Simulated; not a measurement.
Reactions of CH$_{6}$GeTe (`[CH3][GeH2][TeH]`).

Program: an electronic-structure code. Geometries: PBE0-D4/def2-TZVP. ΔE: electronic, gas phase. CBS: MP2 limit from def2 TZ/QZ plus the TZ coupled-cluster correction, frozen cores. This one scheme is used for every species. def2 core potentials past Kr. For Ge, Se, Te outer-core shells are correlated without core-valence functions, which leaves a few kJ/mol of doubt a bond. Scalar relativity is left out up to krypton. One conformer a species, not always the lowest. Close contacts that the SMILES don't draw, and that count in the energies: Cl···B 2.18 Å in `[AlH2][BH]CCl`.

Task: Order these by ΔE at CCSD(T)/CBS, lowest first. (Estimate.)
A. `[CH3][GeH2][TeH]` + `O=C[SiH2]Cl` → `O=C[TeH]` + `[CH3][GeH2][SiH2]Cl`
B. `[CH3][GeH2][TeH]` + `CC[SiH2]P` → `[CH3][GeH2][SiH2]P` + `CC[TeH]`
C. `[CH3][GeH2][TeH]` + `C#CC=[Se]` → `[Se]=C[TeH]` + `C#[C][GeH2][CH3]`
D. `[CH3][GeH2][TeH]` + `[AlH2][BH]CCl` → `[CH3][GeH2][BH][AlH2]` + `ClC[TeH]`
E. `[CH3][GeH2][TeH]` + H₂ → `[GeH3][TeH]` + CH₄
F. `[CH3][GeH2][TeH]` + `C[Si]O` → `[OH][GeH2][TeH]` + `C[Si]C`
G. `[CH3][GeH2][TeH]` + `C=C(N)S` → `C=C(N)[TeH]` + `[CH3][GeH2][SH]`
H. `[CH3][GeH2][TeH]` → `C[Te][GeH3]`

Result: E (-30.0 kJ/mol), G (+11.6 kJ/mol), H (+29.4 kJ/mol), A (+39.0 kJ/mol), C (+52.6 kJ/mol), B (+78.0 kJ/mol), F (+108.9 kJ/mol), D (+122.4 kJ/mol).

Largest T1 diagnostic: 0.016, for `O=C[TeH]`.

Wall-clock times of runs on species here (2 to 13 atoms): PBE0-D4/def2-TZVP relaxation (23 runs), 0.15 s to 3.3 min each; PBE0-D4/def2-TZVP vibrational analysis (19 runs), 0.15 s to 2.8 min each. They ran on 2 to 4 threads of various AMD EPYC and Arm Neoverse processors (where recorded). Some hosts were shared, and the program was a development build.
